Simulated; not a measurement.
Cost and result for the atomization energy of `C[SiH]1N=C1N` (11 atoms, 11 bonds).

```xyz
11

C    -0.388    1.196    1.561
Si    0.269   -0.342    0.756
N    -0.764   -1.367   -0.236
C     0.089   -0.724   -0.969
N     0.250   -0.705   -2.298
H     0.411    1.919    1.740
H    -1.149    1.661    0.932
H    -0.839    0.953    2.528
H     1.348   -0.978    1.551
H     1.048   -0.257   -2.704
H    -0.276   -1.356   -2.862
```

The species carries charge 0 and has multiplicity 1. The structure was optimised at the PBE0-D4/def2-TZVP level. It is one conformer, not always the lowest. Program: an electronic-structure code. All runs use 4 threads of an Arm Neoverse V1 on a shared host. Times are those of one run each, without the atoms' runs, and a repeat can differ threefold. Electronic energies, without spin–orbit coupling; frozen cores. CCSD(T)/CBS adds CCSD(T) − MP2 in def2-TZVPP to the MP2 limit, and its time is that of the two runs behind it. T1 = 0.014. B3LYP takes the VWN-RPA correlation (the form of Gaussian; ORCA's B3LYP/G).

CCSD(T)/CBS is a level of theory with its own doubt, some kJ/mol a heavy atom from the limit and from the frozen cores, so smaller differences don't rank the functionals.

| level | functions | wall time |
| --- | --- | --- |
| PBE0-D4/def2-TZVPP | 250 | 2.7 s |
| PBE-D4/def2-TZVPP (with forces) | 250 | 2.9 s |
| B3LYP-D4/def2-TZVPP (with forces) | 250 | 4.1 s |
| r2SCAN-D4/def2-TZVPP (with forces) | 250 | 4.6 s |
| B2PLYP/def2-TZVPP | 250 | 4.8 s |
| ωB97X-V/def2-TZVPP | 250 | 7 s |
| ωB97M-V/def2-TZVPP (with forces) | 250 | 10 s |
| MP2/def2-QZVPP | 478 | 20 s |
| CCSD(T)/def2-TZVPP | 250 | 2.1 min |
| CCSD(T)/CBS(def2) | – | 2.5 min |

Problem. What atomization energy does each give, and how far from CCSD(T)/CBS? (An estimate is asked.)

Solution. Computed: 
| level | atomization (kJ/mol) | difference from CCSD(T)/CBS | per bond |
| --- | --- | --- | --- |
| PBE0-D4/def2-TZVPP | 4182.0 | 38.8 | 3.5 |
| PBE-D4/def2-TZVPP (with forces) | 4288.2 | 145.0 | 13.2 |
| B3LYP-D4/def2-TZVPP (with forces) | 4172.5 | 29.3 | 2.7 |
| r2SCAN-D4/def2-TZVPP (with forces) | 4159.9 | 16.7 | 1.5 |
| B2PLYP/def2-TZVPP | 4117.3 | -25.9 | -2.4 |
| ωB97X-V/def2-TZVPP | 4180.1 | 36.9 | 3.4 |
| ωB97M-V/def2-TZVPP (with forces) | 4179.5 | 36.3 | 3.3 |
| MP2/def2-QZVPP | 4169.0 | 25.8 | 2.3 |
| CCSD(T)/def2-TZVPP | 4010.9 | -132.3 | -12.0 |
| CCSD(T)/CBS(def2) | 4143.2 | 0.0 | 0.0 |

From PBE to PBE0 (25 % exact exchange), in def2-TZVPP and without D4, the atomization energy moves by −102.9 kJ/mol: exact exchange takes away binding that semilocal exchange gives to molecules. In def2-TZVPP, CCSD(T) changes the Hartree–Fock value by +1177.0 kJ/mol (the triples alone add +79.3 kJ/mol) and MP2 changes it by +1255.8 kJ/mol; breaking electron pairs costs correlation energy, which Hartree–Fock lacks. The D4 term adds +34.3 kJ/mol with B3LYP and +17.9 kJ/mol with PBE0; it sums over pairs of atoms, weighted by their polarisabilities, and B3LYP, whose exchange is more repulsive, gets the larger term.
